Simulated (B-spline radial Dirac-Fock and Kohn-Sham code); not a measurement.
Sg: input and output of one calculation

ΔSCF core binding energies without Breit or QED terms, calculated with a radial atomic solver. Keys: rel is the Hamiltonian (dirac, or spin-free x2c and nr, where L3 and M5 stand for the whole 2p and 3d shells), method is hf or an exchange,correlation pair (spin-unpolarised, also for the hole states), nuc the nuclear model, radius_factor scales its radius, rmax is the box in bohr, h the logarithmic mesh step, order the B-spline order, points the quadrature points per cell, c_factor scales the speed of light, and damp, ndamp, maxit and tol steer the iteration. The run stops when the commutator error falls below 10·tol·max(1, Z/10), or the numerical noise floor, and the energy has settled to about 1e-8 Ha; the virial ratio is −V/T.

Input (task.json):

```json
{"items": [{"Z": 106, "q": 0, "cfg": [[1, 0, 2], [2, 0, 2], [2, 1, 6], [3, 0, 2], [3, 1, 6], [3, 2, 10], [4, 0, 2], [4, 1, 6], [4, 2, 10], [4, 3, 14], [5, 0, 2], [5, 1, 6], [5, 2, 10], [5, 3, 14], [6, 0, 2], [6, 1, 6], [6, 2, 4], [7, 0, 2]], "A": 269, "rrms": 5.9666, "do": "settings", "holes": ["K", "L3", "M5"],
  "settings": [{"rel": "dirac", "method": "hf", "nuc": "fermi", "radius_factor": 1.0, "rmax": 45.0, "h": 0.3, "order": 8, "points": 10, "c_factor": 1.0, "maxit": 73, "damp": 0.5, "ndamp": 3, "tol": 1e-14}]}]}
```

Command: `python xray2_run.py task.json out`

Ground-state iterations:

```
iter   energy (Ha)        error
   1   -40718.21030596  6.86e+00
   2   -40722.25332928  4.27e-01
   3   -40723.67635868  1.31e-01
   4   -40723.70526471  5.72e-02
   5   -40723.70818465  1.07e-02
   6   -40723.70845913  1.92e-03
   7   -40723.70847812  5.29e-04
   8   -40723.70848184  6.30e-05
   9   -40723.70848199  3.11e-05
  10   -40723.70848201  4.33e-06
  11   -40723.70848201  1.13e-06
  12   -40723.70848201  1.18e-07
```

The ground state converged in 12 iterations, with total energy -40723.70848 Ha, virial ratio 1.74211 and highest orbital energy -6.99 eV. ΔSCF binding energies: K (1s) 165970.6 eV, L3 (2p3/2) 24017.3 eV, M5 (3d5/2) 5310.1 eV.

One setting is outside the advised range (tolerance below the noise), but here it does no visible harm: the result matches the run with default settings.
